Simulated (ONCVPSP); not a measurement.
Building the ONCV potential for Cr (Z = 24) (PBE, scalar-relativistic).

ONCVPSP 4.0.1 was run on this input:

```
# ATOM AND REFERENCE CONFIGURATION
# atsym  z   nc   nv     iexc    psfile
  Cr 24.00    3    3        4      upf
#
#   n    l    f
    1    0    2.00
    2    0    2.00
    2    1    6.00
    3    0    2.00
    3    1    6.00
    3    2    6.00
#
# PSEUDOPOTENTIAL AND OPTIMIZATION
# lmax
    2
#
#   l,   rc,      ep,       ncon, nbas, qcut
    0    0.40    0.00    5    8   12.50
    1    0.95    0.00    5    8    8.10
    2    2.20    0.00    4    8    6.20
#
# LOCAL POTENTIAL
# lloc, lpopt,  rc(5),   dvloc0
    4    1    0.35    0.00
#
# VANDERBILT-KLEINMAN-BYLANDER PROJECTORs
# l, nproj, debl
    0    2    2.60
    1    2    2.90
    2    2    3.70
#
# MODEL CORE CHARGE
# icmod, fcfact, rcfact
    0    0.00    0.00
#
# LOG DERIVATIVE ANALYSIS
# epsh1, epsh2, depsh
   -4.00    5.00    0.02
#
# OUTPUT GRID
# rlmax, drl
    6.00    0.01
#
# TEST CONFIGURATIONS
# ncnf
    4
# nvcnf
#   n    l    f
    4
    3    0    2.00
    3    1    6.00
    3    2    5.00
    4    0    1.00
#
    3
    3    0    2.00
    3    1    6.00
    3    2    5.00
#
    3
    3    0    2.00
    3    1    6.00
    3    2    4.00
#
    4
    3    0    2.00
    3    1    6.00
    3    2    5.50
    4    0    0.50
#
```

Command:

```bash
oncvpsp.x < Cr.dat > Cr.out
```

Output (shortened: citation, most of the input echo, consistency checks and plot data are left out):

```
ONCVPSP  (Optimized Norm-Conservinng Vanderbilt PSeudopotential)
scalar-relativistic version 4.0.1

sratom123: lschfb convergence ERROR n,l,iter=   3   2   4
```

The run stopped because the all-electron bound-state solver failed for one shell.

The run took about 0.03 s on one core of a shared server CPU.
